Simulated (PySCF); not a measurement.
Values are calculated unless marked as measured or tabulated.
# CH6ClGeOSi

CH6ClGeOSi is a small molecule (built as: Ge site whose three back bonds go to OSiH3, Cl, H; end group CH2), neutral, doublet. The structure, one conformer, was relaxed in the gas phase by PBE0-D3(BJ)/def2-SVP. No frequency run checks that it is a minimum.

SMILES: [CH2][GeH]([Cl])[O][SiH3]

```
atom   x (Å)   y (Å)   z (Å)
 Ge1  -1.204  -0.430   0.120
  O2   0.419  -0.600  -0.545
 Si3   1.957  -0.638   0.095
 Cl4  -0.959  -0.259   2.274
  C5  -1.961   1.178  -0.560
  H6  -1.992  -1.718  -0.137
  H7   2.899  -0.787  -1.051
  H8   2.126  -1.791   1.028
  H9   2.267   0.629   0.825
 H10  -1.325   1.923  -1.048
 H11  -3.021   1.419  -0.448
```

EPR values by unrestricted B3LYP, IGLO-III on C Cl O Si, def2-TZVP-core on Ge, pcH-1 on H (-core: s and p functions uncontracted, three tight s functions added).

Problem. Predict g and the largest hyperfine couplings. Where does the spin sit?

Solution. g = 1.9974, 2.0026, 2.0035. The spin sits on C5 (106 %, bonded to 1 Ge + 2 H) by Mulliken populations.
| atom | isotope | isotropic (MHz) | dipolar, principal values (MHz) |
| --- | --- | --- | --- |
| C5 | 13C | 84.2 | -76.8, -75.6, 152.4 |
| H10 | 1H | -60.0 | -36.9, -1.3, 38.2 |
| H11 | 1H | -59.8 | -36.9, -1.3, 38.3 |
| Cl4 | 35Cl | 10.8 | -7.6, -7.4, 15.1 |
| Ge1 | 73Ge | 21.7 | -1.9, -0.2, 2.1 |
| H6 | 1H | 12.6 | -3.2, -2.1, 5.2 |

Problem. How do the isotropic couplings move with BHandHLYP?

Solution. C5 84.2 to 107.2 MHz, H10 -60.0 to -69.6 MHz, H11 -59.8 to -69.2 MHz, Cl4 10.8 to 11.0 MHz.

Hyperfine couplings lack scalar relativity, which matters from Cu on.

Time and hardware: of two timed runs behind this (inputs of 11 atoms), the shorter needed 2.8 min of wall time and the longer 3 min, on one thread of Arm Neoverse V1. The hosts were shared, so the times are rough.
